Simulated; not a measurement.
A short molecular-dynamics run on RuCp(C5H4SiH3) (C10H12RuSi).

```yaml
crystal:
  periodic: [false, false, false]
  atoms:
    - {symbol: Ru, position_ang: [-0.029135, 0.471355, 0.208326]}
    - {symbol: C, position_ang: [0.623604, 1.452381, 2.038147]}
    - {symbol: C, position_ang: [1.192288, 0.134713, 1.979656]}
    - {symbol: C, position_ang: [0.112926, -0.812483, 1.960946]}
    - {symbol: C, position_ang: [-1.122782, -0.081596, 2.006969]}
    - {symbol: C, position_ang: [-0.806869, 1.318798, 2.055145]}
    - {symbol: H, position_ang: [1.180163, 2.389976, 2.073960]}
    - {symbol: H, position_ang: [2.256357, -0.105159, 1.963273]}
    - {symbol: H, position_ang: [0.214156, -1.898581, 1.927640]}
    - {symbol: H, position_ang: [-2.123683, -0.515390, 2.016207]}
    - {symbol: H, position_ang: [-1.526776, 2.136864, 2.106715]}
    - {symbol: C, position_ang: [0.022525, -0.687474, -1.629058]}
    - {symbol: Si, position_ang: [0.151194, -2.544903, -1.554980]}
    - {symbol: C, position_ang: [-1.191541, 0.097528, -1.581860]}
    - {symbol: C, position_ang: [-0.840398, 1.487364, -1.541177]}
    - {symbol: C, position_ang: [0.590742, 1.583211, -1.560827]}
    - {symbol: C, position_ang: [1.122427, 0.252387, -1.613807]}
    - {symbol: H, position_ang: [1.418318, -2.928918, -0.861752]}
    - {symbol: H, position_ang: [0.165201, -3.171390, -2.915826]}
    - {symbol: H, position_ang: [-1.016780, -3.099494, -0.805820]}
    - {symbol: H, position_ang: [-2.207398, -0.300910, -1.579748]}
    - {symbol: H, position_ang: [-1.538951, 2.324067, -1.506603]}
    - {symbol: H, position_ang: [1.172589, 2.505392, -1.544195]}
    - {symbol: H, position_ang: [2.181815, -0.007718, -1.641330]}
basis:
  gaussian: {orbitals: def2-SVP}
hamiltonian: {xc: {name: revPBE}}
md: {timestep: 1 fs, n_steps: 15, ensemble: nve, temperature: 700, initial_velocities: maxwell_boltzmann, seed: 213}
scf: {omitted_lower_state_checks: [starts]}
```

```sh
$ dft run in.yaml --threads 2 --pin off --events-out ev --progress --plain --max-ram 32768MiB --backend cuda --devices 0, --max-vram 18GiB
```

```json
{"step": "0", "time (fs)": "0.0", "potential energy (eV)": "-21014.1031", "kinetic (eV)": "1.9906", "T (K)": "700", "conserved (eV)": "-21012.1125"}
{"step": "1", "time (fs)": "1.0", "potential energy (eV)": "-21013.9752", "kinetic (eV)": "1.8706", "T (K)": "658", "conserved (eV)": "-21012.1046"}
{"step": "2", "time (fs)": "2.0", "potential energy (eV)": "-21013.6456", "kinetic (eV)": "1.5560", "T (K)": "547", "conserved (eV)": "-21012.0896"}
{"step": "3", "time (fs)": "3.0", "potential energy (eV)": "-21013.3330", "kinetic (eV)": "1.2488", "T (K)": "439", "conserved (eV)": "-21012.0842"}
{"step": "4", "time (fs)": "4.0", "potential energy (eV)": "-21013.1288", "kinetic (eV)": "1.0419", "T (K)": "366", "conserved (eV)": "-21012.0869"}
{"step": "5", "time (fs)": "5.0", "potential energy (eV)": "-21012.9967", "kinetic (eV)": "0.9057", "T (K)": "318", "conserved (eV)": "-21012.0910"}
{"step": "6", "time (fs)": "6.0", "potential energy (eV)": "-21012.8718", "kinetic (eV)": "0.7787", "T (K)": "274", "conserved (eV)": "-21012.0931"}
{"step": "7", "time (fs)": "7.0", "potential energy (eV)": "-21012.7307", "kinetic (eV)": "0.6428", "T (K)": "226", "conserved (eV)": "-21012.0879"}
{"step": "8", "time (fs)": "8.0", "potential energy (eV)": "-21012.6580", "kinetic (eV)": "0.5778", "T (K)": "203", "conserved (eV)": "-21012.0802"}
{"step": "9", "time (fs)": "9.0", "potential energy (eV)": "-21012.7592", "kinetic (eV)": "0.6730", "T (K)": "237", "conserved (eV)": "-21012.0862"}
{"step": "10", "time (fs)": "10.0", "potential energy (eV)": "-21012.9456", "kinetic (eV)": "0.8451", "T (K)": "297", "conserved (eV)": "-21012.1005"}
{"step": "11", "time (fs)": "11.0", "potential energy (eV)": "-21013.0162", "kinetic (eV)": "0.9151", "T (K)": "322", "conserved (eV)": "-21012.1011"}
{"step": "12", "time (fs)": "12.0", "potential energy (eV)": "-21012.9597", "kinetic (eV)": "0.8714", "T (K)": "306", "conserved (eV)": "-21012.0883"}
{"step": "13", "time (fs)": "13.0", "potential energy (eV)": "-21012.9527", "kinetic (eV)": "0.8702", "T (K)": "306", "conserved (eV)": "-21012.0824"}
{"step": "14", "time (fs)": "14.0", "potential energy (eV)": "-21013.0834", "kinetic (eV)": "0.9944", "T (K)": "350", "conserved (eV)": "-21012.0890"}
{"step": "15", "time (fs)": "15.0", "potential energy (eV)": "-21013.2610", "kinetic (eV)": "1.1639", "T (K)": "409", "conserved (eV)": "-21012.0972"}
```

Velocities are drawn at the set temperature; a run this short doesn't reach equilibrium.

In the def2 sets Ru takes a core potential; there is no spin–orbit coupling.

Frames (Å, forces in eV/Å):

```xyz
24
time=0.0 fs
Ru   -0.029    0.471    0.208   -0.001    0.028    0.024
C     0.624    1.452    2.038    0.147    0.249    0.084
C     1.192    0.135    1.980    0.282   -0.060    0.078
C     0.113   -0.812    1.961    0.027   -0.292    0.087
C    -1.123   -0.082    2.007   -0.262   -0.117    0.091
C    -0.807    1.319    2.055   -0.192    0.216    0.092
H     1.180    2.390    2.074    0.119    0.196    0.031
H     2.256   -0.105    1.963    0.224   -0.052    0.021
H     0.214   -1.899    1.928    0.020   -0.214    0.020
H    -2.124   -0.515    2.016   -0.211   -0.089    0.026
H    -1.527    2.137    2.107   -0.150    0.172    0.035
C     0.023   -0.687   -1.629    0.021   -0.224   -0.121
Si    0.151   -2.545   -1.555    0.016   -0.128   -0.014
C    -1.192    0.098   -1.582   -0.275   -0.106   -0.085
C    -0.840    1.487   -1.541   -0.195    0.244   -0.066
C     0.591    1.583   -1.561    0.159    0.264   -0.075
C     1.122    0.252   -1.614    0.282   -0.069   -0.096
H     1.418   -2.929   -0.862    0.170   -0.079    0.079
H     0.165   -3.171   -2.916   -0.001   -0.103   -0.203
H    -1.017   -3.099   -0.806   -0.158   -0.103    0.085
H    -2.207   -0.301   -1.580   -0.222   -0.083   -0.025
H    -1.539    2.324   -1.507   -0.160    0.190   -0.016
H     1.173    2.505   -1.544    0.131    0.210   -0.020
H     2.182   -0.008   -1.641    0.231   -0.051   -0.030
24
time=1.0 fs
Ru   -0.029    0.471    0.209    0.033    0.067    0.027
C     0.621    1.450    2.033    0.692    1.271    0.349
C     1.199    0.129    1.979   -1.097    0.415    0.068
C     0.115   -0.809    1.973   -0.069   -0.749   -0.039
C    -1.117   -0.086    2.009   -0.949    0.379    0.033
C    -0.810    1.330    2.055   -0.154   -0.268    0.067
H     1.154    2.435    2.132   -0.206   -0.818   -0.201
H     2.221   -0.138    1.922    1.508   -0.220    0.056
H     0.195   -1.904    1.925    0.086    0.034    0.042
H    -2.137   -0.502    1.979    0.196   -0.056    0.118
H    -1.523    2.162    2.117   -0.033   -0.044    0.009
C     0.030   -0.694   -1.640   -0.574    0.116   -0.022
Si    0.152   -2.543   -1.556   -0.258   -0.764    0.138
C    -1.184    0.105   -1.584   -1.270   -1.187   -0.181
C    -0.848    1.482   -1.541    0.764    0.295   -0.011
C     0.600    1.585   -1.559   -0.462    0.796   -0.056
C     1.106    0.253   -1.616    2.203   -0.402   -0.180
H     1.431   -2.920   -0.841   -0.129   -0.026   -0.047
H     0.182   -3.206   -2.924    0.003    0.086    0.109
H    -1.070   -3.112   -0.812    0.451    0.185   -0.235
H    -2.218   -0.321   -1.601    0.548    0.306    0.029
H    -1.538    2.305   -1.471   -0.509    0.603   -0.060
H     1.162    2.537   -1.559    0.000   -0.311    0.014
H     2.194   -0.033   -1.635   -0.773    0.291   -0.029
24
time=3.0 fs
Ru   -0.029    0.471    0.211    0.090    0.149    0.027
C     0.618    1.448    2.024    1.092    2.354    0.907
C     1.210    0.117    1.977   -1.549    0.806    0.083
C     0.120   -0.804    1.996   -0.314   -1.423   -0.291
C    -1.107   -0.093    2.014   -2.000    1.274   -0.127
C    -0.817    1.352    2.055    0.019   -1.104    0.017
H     1.094    2.495    2.239   -0.266   -1.894   -0.727
H     2.201   -0.212    1.842    1.804   -0.086    0.117
H     0.160   -1.911    1.922    0.233    0.381    0.094
H    -2.155   -0.477    1.908    0.771   -0.080    0.343
H    -1.515    2.209    2.138    0.147   -0.417   -0.046
C     0.043   -0.707   -1.660   -1.606    0.739    0.147
Si    0.154   -2.541   -1.559   -0.503   -1.715    0.238
C    -1.174    0.117   -1.590   -2.252   -2.848   -0.399
C    -0.862    1.473   -1.541    1.732    1.141    0.122
C     0.618    1.591   -1.557   -1.553    1.333   -0.042
C     1.079    0.252   -1.620    4.435   -0.626   -0.262
H     1.452   -2.903   -0.803   -0.573    0.042   -0.248
H     0.216   -3.272   -2.934   -0.010    0.410    0.570
H    -1.160   -3.131   -0.834    1.221    0.533   -0.553
H    -2.219   -0.349   -1.643    1.152    0.722    0.166
H    -1.552    2.287   -1.402   -0.527    0.622   -0.172
H     1.139    2.586   -1.587   -0.059   -0.982    0.103
H     2.191   -0.073   -1.623   -1.483    0.670   -0.068
24
time=5.0 fs
Ru   -0.030    0.471    0.213    0.128    0.225   -0.013
C     0.618    1.453    2.018    0.683    1.774    1.123
C     1.217    0.109    1.975    0.425    0.310   -0.256
C     0.123   -0.804    2.018   -0.602   -1.308   -0.514
C    -1.104   -0.095    2.019   -1.972    1.981   -0.228
C    -0.824    1.370    2.055    0.439   -1.901   -0.042
H     1.026    2.486    2.319    0.313   -1.433   -0.947
H     2.244   -0.286    1.768   -0.368    0.837    0.570
H     0.134   -1.905    1.922    0.356    0.207    0.115
H    -2.145   -0.456    1.851    0.563   -0.301    0.488
H    -1.503    2.241    2.157    0.083   -0.477   -0.080
C     0.050   -0.718   -1.681   -2.199    1.295    0.281
Si    0.155   -2.541   -1.561   -0.527   -2.112    0.207
C    -1.170    0.119   -1.597   -1.614   -3.182   -0.498
C    -0.870    1.468   -1.541    1.558    2.307    0.393
C     0.630    1.601   -1.554   -2.485    0.644   -0.037
C     1.065    0.249   -1.625    4.191   -0.140   -0.259
H     1.451   -2.884   -0.774   -0.704    0.031   -0.297
H     0.250   -3.323   -2.923   -0.021    0.568    0.685
H    -1.205   -3.130   -0.876    1.426    0.610   -0.539
H    -2.180   -0.351   -1.678    0.342    0.462    0.227
H    -1.584    2.290   -1.340    0.179   -0.170   -0.442
H     1.115    2.601   -1.611    0.245   -0.747    0.170
H     2.135   -0.089   -1.613   -0.441    0.519   -0.107
24
time=6.0 fs
Ru   -0.030    0.471    0.215    0.146    0.257   -0.050
C     0.619    1.458    2.017    0.273    0.802    0.994
C     1.220    0.105    1.974    0.966    0.163   -0.403
C     0.124   -0.805    2.029   -0.711   -0.942   -0.609
C    -1.105   -0.095    2.021   -1.538    2.212   -0.217
C    -0.827    1.377    2.055    0.701   -2.263   -0.074
H     0.994    2.459    2.346    0.773   -0.604   -0.830
H     2.265   -0.314    1.738   -1.089    1.166    0.780
H     0.126   -1.898    1.923    0.388   -0.050    0.106
H    -2.131   -0.449    1.829    0.180   -0.457    0.492
H    -1.495    2.250    2.165   -0.031   -0.387   -0.084
C     0.052   -0.722   -1.691   -2.286    1.528    0.336
Si    0.155   -2.542   -1.562   -0.493   -2.088    0.163
C    -1.171    0.117   -1.600   -0.738   -2.741   -0.460
C    -0.872    1.468   -1.540    1.382    2.492    0.513
C     0.633    1.607   -1.553   -2.860   -0.078   -0.027
C     1.064    0.247   -1.627    3.140    0.342   -0.243
H     1.440   -2.874   -0.764   -0.645   -0.001   -0.252
H     0.267   -3.340   -2.907   -0.017    0.570    0.605
H    -1.207   -3.121   -0.905    1.337    0.561   -0.437
H    -2.152   -0.344   -1.692   -0.520    0.087    0.197
H    -1.599    2.291   -1.314    0.467   -0.462   -0.572
H     1.106    2.596   -1.621    0.484   -0.329    0.181
H     2.097   -0.088   -1.610    0.691    0.224   -0.109
24
time=8.0 fs
Ru   -0.030    0.471    0.217    0.178    0.292   -0.149
C     0.621    1.469    2.016   -0.596   -1.817    0.315
C     1.229    0.097    1.971    0.662    0.302   -0.424
C     0.124   -0.810    2.048   -0.783   -0.036   -0.790
C    -1.110   -0.088    2.024   -0.429    2.255   -0.122
C    -0.831    1.385    2.054    1.121   -2.669   -0.105
H     0.958    2.398    2.378    1.707    1.603   -0.197
H     2.273   -0.334    1.701   -1.285    1.282    0.924
H     0.121   -1.888    1.929    0.372   -0.514    0.079
H    -2.102   -0.449    1.799   -0.624   -0.677    0.422
H    -1.481    2.258    2.179   -0.262   -0.156   -0.083
C     0.049   -0.726   -1.710   -2.032    1.788    0.428
Si    0.155   -2.546   -1.564   -0.243   -1.555   -0.006
C    -1.172    0.105   -1.609    0.810   -1.338   -0.290
C    -0.873    1.474   -1.537    1.218    1.802    0.568
C     0.633    1.618   -1.551   -3.161   -1.387   -0.021
C     1.068    0.245   -1.633    0.878    1.166   -0.201
H     1.402   -2.855   -0.749   -0.311   -0.105   -0.021
H     0.300   -3.359   -2.861    0.025    0.407    0.190
H    -1.174   -3.087   -0.974    0.695    0.269   -0.044
H    -2.121   -0.332   -1.716   -1.909   -0.560    0.095
H    -1.615    2.279   -1.280    0.570   -0.461   -0.663
H     1.103    2.581   -1.635    0.830    0.441    0.182
H     2.053   -0.084   -1.607    2.568   -0.330   -0.088
24
time=10.0 fs
Ru   -0.030    0.471    0.219    0.200    0.258   -0.262
C     0.622    1.475    2.016   -0.342   -2.019    0.348
C     1.240    0.091    1.966   -1.293    0.966   -0.003
C     0.122   -0.815    2.065   -0.632    0.373   -1.005
C    -1.117   -0.073    2.027   -0.111    1.446   -0.149
C    -0.832    1.385    2.053    1.152   -2.308   -0.031
H     0.985    2.392    2.401    1.507    1.395   -0.305
H     2.236   -0.306    1.698    0.119    0.675    0.606
H     0.129   -1.897    1.939    0.265   -0.356    0.106
H    -2.094   -0.474    1.786   -0.538   -0.450    0.484
H    -1.477    2.259    2.190   -0.277   -0.148   -0.115
C     0.040   -0.724   -1.728   -1.276    1.622    0.490
Si    0.155   -2.552   -1.566    0.449   -0.441   -0.311
C    -1.172    0.090   -1.619   -0.164   -0.558   -0.279
C    -0.870    1.485   -1.533    1.335    0.176    0.349
C     0.623    1.625   -1.549   -2.409   -1.314   -0.120
C     1.075    0.246   -1.640    1.569    0.744   -0.081
H     1.352   -2.840   -0.736    0.180   -0.219    0.329
H     0.334   -3.363   -2.808    0.119    0.067   -0.451
H    -1.117   -3.044   -1.043   -0.636   -0.281    0.574
H    -2.155   -0.339   -1.735   -0.800   -0.130    0.207
H    -1.611    2.251   -1.271    0.044    0.228   -0.488
H     1.130    2.581   -1.643    0.527    0.132    0.253
H     2.097   -0.090   -1.607    1.015    0.143   -0.144
24
time=11.0 fs
Ru   -0.030    0.471    0.220    0.208    0.206   -0.324
C     0.621    1.475    2.016    0.273   -1.110    0.725
C     1.245    0.089    1.964   -2.679    1.426    0.334
C     0.120   -0.817    2.073   -0.492    0.348   -1.122
C    -1.120   -0.064    2.029   -0.277    0.734   -0.221
C    -0.831    1.382    2.053    1.014   -1.833    0.047
H     1.021    2.412    2.409    0.913    0.316   -0.730
H     2.215   -0.281    1.706    1.263    0.186    0.311
H     0.138   -1.907    1.945    0.184   -0.065    0.141
H    -2.099   -0.494    1.785   -0.175   -0.160    0.575
H    -1.479    2.258    2.194   -0.192   -0.241   -0.148
C     0.033   -0.721   -1.736   -0.751    1.386    0.511
Si    0.155   -2.555   -1.567    0.882    0.158   -0.460
C    -1.172    0.081   -1.625   -1.111   -0.254   -0.290
C    -0.867    1.491   -1.530    1.355   -0.683    0.192
C     0.615    1.627   -1.548   -1.675   -0.902   -0.201
C     1.080    0.248   -1.644    2.244    0.365   -0.003
H     1.329   -2.835   -0.725    0.385   -0.259    0.482
H     0.352   -3.363   -2.786    0.171   -0.107   -0.745
H    -1.094   -3.025   -1.072   -1.364   -0.566    0.863
H    -2.188   -0.345   -1.742    0.177    0.226    0.296
H    -1.606    2.238   -1.274   -0.300    0.635   -0.357
H     1.153    2.584   -1.643    0.169   -0.300    0.308
H     2.139   -0.093   -1.609   -0.225    0.491   -0.186
24
time=13.0 fs
Ru   -0.030    0.471    0.221    0.209    0.037   -0.453
C     0.622    1.474    2.019    1.413    0.274    1.146
C     1.246    0.088    1.961   -3.769    1.730    0.632
C     0.116   -0.820    2.085   -0.201    0.245   -1.308
C    -1.128   -0.045    2.031   -0.522   -0.878   -0.303
C    -0.826    1.372    2.052    0.641   -0.610    0.213
H     1.114    2.451    2.401   -0.265   -1.323   -1.264
H     2.217   -0.229    1.730    2.079   -0.244    0.098
H     0.159   -1.926    1.961    0.003    0.464    0.192
H    -2.110   -0.536    1.802    0.443    0.442    0.687
H    -1.488    2.248    2.198    0.005   -0.403   -0.210
C     0.019   -0.712   -1.751    0.438    0.740    0.546
Si    0.156   -2.562   -1.570    1.100    0.760   -0.453
C    -1.174    0.064   -1.636   -2.233    0.675   -0.173
C    -0.857    1.501   -1.525    0.639   -1.640    0.035
C     0.595    1.629   -1.546    0.020   -0.321   -0.328
C     1.096    0.252   -1.650    2.289    0.002    0.128
H     1.294   -2.833   -0.689    0.486   -0.262    0.562
H     0.394   -3.367   -2.766    0.215   -0.256   -0.958
H    -1.092   -3.005   -1.102   -1.809   -0.751    0.969
H    -2.241   -0.350   -1.748    1.342    0.547    0.355
H    -1.608    2.233   -1.290   -0.444    0.851   -0.262
H     1.199    2.578   -1.634   -0.490   -0.846    0.365
H     2.208   -0.081   -1.618   -1.586    0.766   -0.218
24
time=15.0 fs
Ru   -0.030    0.471    0.223    0.168   -0.201   -0.579
C     0.627    1.473    2.025    1.735    0.360    0.880
C     1.236    0.093    1.959   -1.369    1.072    0.308
C     0.110   -0.823    2.092   -0.038    0.486   -1.369
C    -1.137   -0.029    2.032   -0.102   -2.133   -0.187
C    -0.820    1.360    2.052    0.443    0.478    0.317
H     1.199    2.443    2.346   -0.828   -1.508   -1.114
H     2.289   -0.183    1.759   -0.236    0.195    0.500
H     0.181   -1.929    1.985   -0.142    0.478    0.167
H    -2.106   -0.561    1.845    0.357    0.687    0.581
H    -1.497    2.223    2.193    0.042   -0.285   -0.219
C     0.007   -0.701   -1.764    1.512    0.082    0.595
Si    0.158   -2.567   -1.573    0.231    0.375   -0.046
C    -1.184    0.048   -1.648   -1.768    1.861    0.106
C    -0.846    1.507   -1.519   -1.108   -1.425    0.079
C     0.575    1.629   -1.546    1.452   -0.573   -0.354
C     1.120    0.257   -1.657    0.542    0.190    0.207
H     1.276   -2.841   -0.632    0.159   -0.169    0.264
H     0.444   -3.381   -2.781    0.108   -0.044   -0.548
H    -1.154   -3.012   -1.097   -0.579   -0.364    0.410
H    -2.247   -0.335   -1.740    1.040    0.297    0.251
H    -1.625    2.259   -1.316    0.267    0.174   -0.377
H     1.227    2.542   -1.611   -0.665   -0.527    0.311
H     2.221   -0.042   -1.636   -1.222    0.493   -0.183
```

Run time 49 s (2 threads of AMD EPYC 7R13 on a shared host and a share (18 GiB) of an NVIDIA H100 80GB HBM3), peak host memory 0.92 GiB.
